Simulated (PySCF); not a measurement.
## Finite-field polarisability of C(2+) (carbon, charge +2)

[He] 2s2, closed-shell 1S. All numbers are calculated (PySCF 2.14, the non-relativistic Hamiltonian (point nucleus), in aug-cc-pwCVTZ (7s6p4d2f, 59 functions)). Frozen: 1s2. Energy changes in a uniform field (μhartree):

| axis | F (au) | HF | MP2 | CCSD | CCSD(T) |
| --- | --- | --- | --- | --- | --- |
| x | 0.0067 | -100.980 | -95.328 | -85.823 | -85.823 |
| x | 0.0134 | -403.921 | -381.327 | -343.332 | -343.332 |

Question: Derive α along x at CCSD(T) from the two fields.

Answer: With ΔE = −αF²/2 − γF⁴/24, α = −(16 ΔE(F) − ΔE(2F))/(6F²) = 3.824 bohr³.

Question: And the mean polarisability at each level?

Answer: HF 4.499, MP2 4.247, CCSD 3.824, CCSD(T) 3.824 bohr³.
